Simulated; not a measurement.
Gas-phase electronic energies from the program, PBE0-D4/def2-TZVP geometries. CCSD(T)/CBS is the MP2 limit (def2-TZVPP, def2-QZVPP) plus CCSD(T) − MP2 in def2-TZVPP, frozen cores. Functionals use def2-TZVPP. B3LYP here is the variant with VWN-RPA as its local correlation; programs differ in this. Elements past krypton have def2 core potentials. For In outer-core shells are correlated without core-valence functions, which leaves a few kJ/mol of doubt a bond. Each species was taken in one conformer, which may not be the lowest. Close contacts that the SMILES don't draw, and that count in the energies: In···O 2.48 Å in `OC[CH2][InH2]`; In···Cl 2.94 Å in `ClC[CH2][InH2]`.

Reaction (redistribution): `N[Si]([SiH3])(Cl)O[SiH3]` + `OC[CH2][InH2]` → `N[Si](O)([SiH3])O[SiH3]` + `ClC[CH2][InH2]`

Task: Is it downhill or uphill in electronic energy at CCSD(T)/CBS, and by how much? (Best estimate.)

Result: Computed: Downhill: ΔE = -21.6 kJ/mol.

Task: What do these levels give: PBE-D4, PBE0-D4, B3LYP-D4, ωB97X-V, ωB97M-V, r2SCAN, B3LYP, HF/def2-TZVPP, HF/def2-QZVPP, MP2/def2-QZVPP, SCS-MP2/def2-QZVPP, HF/CBS(def2)? (Best estimate.)

Result: the program gave: PBE-D4 -16.7, PBE0-D4 -16.4, B3LYP-D4 -20.6, ωB97X-V -15.6, ωB97M-V -17.2, r2SCAN -19.2, B3LYP -21.4, HF/def2-TZVPP -20.5, HF/def2-QZVPP -21.9, MP2/def2-QZVPP -22.3, SCS-MP2/def2-QZVPP -22.3, HF/CBS(def2) -22.1 kJ/mol.

Largest T1 diagnostic among the species: 0.013.

Wall-clock times of runs on species here (10 to 15 atoms): PBE-D4/def2-TZVPP single point (4 runs), 2.4 to 3.5 s each on 2 to 4 threads, plus one NVIDIA H100 GPU for 2 of the runs; PBE0-D4/def2-TZVP vibrational analysis (2 runs), 2.3 to 2.5 min each on 4 threads. They ran on various AMD EPYC and Arm Neoverse processors. The hosts and some GPUs were shared, and the program was a development build.
